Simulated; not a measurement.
Isolated molecules relaxed with PBE0-D4/def2-TZVP; ΔE leaves out vibrations. CCSD(T)/CBS is the MP2 limit (def2-TZVPP, def2-QZVPP) plus CCSD(T) − MP2 in def2-TZVPP, frozen cores. This one scheme is used for every species. DFT in def2-TZVPP. B3LYP here is the variant with VWN-RPA as its local correlation; programs differ in this. Each species was taken in one conformer, which may not be the lowest.

`F[SiH2]C(F)[SiH3]` + `BS` → `BSC(F)[SiH3]` + `F[SiH3]`  (substitution at a C–Si bond)

```json
{"level": "r2SCAN-D4", "ΔE (kJ/mol)": "32.1", "difference from CCSD(T)/CBS": "1.2"}
{"level": "PBE0-D4", "ΔE (kJ/mol)": "31.7", "difference from CCSD(T)/CBS": "0.8"}
{"level": "B3LYP-D4", "ΔE (kJ/mol)": "31.9", "difference from CCSD(T)/CBS": "1.0"}
{"level": "ωB97X-V", "ΔE (kJ/mol)": "32.8", "difference from CCSD(T)/CBS": "1.9"}
{"level": "ωB97M-V", "ΔE (kJ/mol)": "34.3", "difference from CCSD(T)/CBS": "3.4"}
{"level": "B2PLYP", "ΔE (kJ/mol)": "31.3", "difference from CCSD(T)/CBS": "0.4"}
{"level": "r2SCAN", "ΔE (kJ/mol)": "32.3", "difference from CCSD(T)/CBS": "1.4"}
{"level": "HF/def2-TZVPP", "ΔE (kJ/mol)": "35.6", "difference from CCSD(T)/CBS": "4.7"}
{"level": "MP2/def2-TZVPP", "ΔE (kJ/mol)": "28.3", "difference from CCSD(T)/CBS": "-2.6"}
{"level": "SCS-MP2/def2-TZVPP", "ΔE (kJ/mol)": "28.9", "difference from CCSD(T)/CBS": "-2.0"}
{"level": "CCSD/def2-TZVPP", "ΔE (kJ/mol)": "34.6", "difference from CCSD(T)/CBS": "3.7"}
{"level": "CCSD(T)/def2-TZVPP", "ΔE (kJ/mol)": "32.0", "difference from CCSD(T)/CBS": "1.1"}
{"level": "HF/def2-QZVPP", "ΔE (kJ/mol)": "35.1", "difference from CCSD(T)/CBS": "4.2"}
{"level": "MP2/def2-QZVPP", "ΔE (kJ/mol)": "27.5", "difference from CCSD(T)/CBS": "-3.4"}
{"level": "SCS-MP2/def2-QZVPP", "ΔE (kJ/mol)": "28.3", "difference from CCSD(T)/CBS": "-2.6"}
{"level": "MP2/CBS(def2)", "ΔE (kJ/mol)": "27.2", "difference from CCSD(T)/CBS": "-3.7"}
{"level": "CCSD(T)/CBS", "ΔE (kJ/mol)": "30.9", "difference from CCSD(T)/CBS": "0"}
```

Largest T1 diagnostic among the species: 0.015.

In def2-TZVPP, CCSD(T) changes the Hartree–Fock value by −3.5 kJ/mol (the triples alone add −2.6 kJ/mol) and MP2 changes it by −7.3 kJ/mol.

CCSD(T)/CBS has its own doubt, a few kJ/mol and more with outer-core shells, so smaller differences from it don't rank the levels.

Wall-clock times of runs on species here (5 to 11 atoms): PBE0-D4/def2-TZVPP single point (4 runs), 0.55 to 3.3 s each; B97M-V/def2-TZVPP single point (3 runs), 1.9 to 11 s each; wB97X-V/def2-TZVPP single point (4 runs), 1.6 to 8.5 s each; PBE0-D4/def2-TZVP vibrational analysis (3 runs), 7.5 s to 2.7 min each; PBE0-D4/def2-TZVP relaxation (4 runs), 2.8 to 64 s each; CCSD(T)/def2-TZVPP single point (4 runs), 1.4 s to 3.3 min each. They ran on 2 to 4 threads of various AMD EPYC and Arm Neoverse processors (where recorded). Some hosts were shared, and the program was a development build.
